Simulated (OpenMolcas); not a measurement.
## Pa3+: moving or changing the point charges

Pa3+ among 8 point charges of -1 e arranged as a cube (Oh), 2.53 Å from the ion.

* Program: OpenMolcas
* Method: SS-CASPT2, IPEA 0.25 Eh, imaginary shift 0.1 Eh (closed shells correlated: 6s 6p)
* Basis: ANO-RCC-VDZP [8s7p5d3f1g]
* Scalar Hamiltonian: DKH2, point nucleus
* Active space: 2 electrons in 7 orbitals (5f)
* State averaging: 2S+1 = 3 even, 21 roots; 2S+1 = 1 even, 28 roots kept (CI in the orbitals of an earlier block)
* Spin-orbit coupling: RASSI with atomic mean-field integrals over the reference wave functions

Runs around this geometry, states (labels of O, the rotations of Oh). Energies in cm-1 above the lowest state or level, χT in cm3 K/mol; under a threefold ground state the first gap can be a small split of the lowest multiplet, not the spin-orbit step.

| R (Å) | Ground state | First state of that spin | First gap with spin-orbit (degeneracies) | Width of lowest J | χT at 300 K |
| --- | --- | --- | --- | --- | --- |
| 2.53 | 3T1 | 3E 140 | 510 (3, 2) | 911 | 1.435 |
| 2.7 | 3T1 | 3E 150 | 380 (3, 2) | 648 | 1.516 |
| 2.9 | 3T1 | 3E 130 | 270 (3, 2) | 496 | 1.597 |

Taking the width of the lowest J multiplet as R^-n, n = -ln(496 / 911) / ln(2.9 / 2.53) = 4.5 between the shortest and longest distance.

Roots that are degenerate in the reference are averaged as groups; the widest CASPT2 spread within a group is 980 cm-1 (the 3-fold group of multiplicity 1 near 4850 cm-1 above the lowest state of its run, R = 2.53). Shifts and gaps below about the spread of the groups concerned are not significant. Over all roots computed the reference weight is 0.88 to 0.94 in R = 2.53, 0.87 to 0.94 in R = 2.7, 0.87 to 0.94 in R = 2.9; the roots of lowest weight are the least certain, and an intruder state may touch them. This is an electrostatic model: the charges have no orbitals. No measured value stands beside these numbers.

Time and hardware: 3 timed runs behind this needed 11 to 14 s of wall time each, on one thread of Arm Neoverse V1 or Arm Neoverse V2. Launch command: `OMP_NUM_THREADS=1 MOLCAS_MEM=2252 MOLCAS_PROJECT=a pymolcas a.inp > a.log`. The hosts were shared with other jobs, which can slow a run.
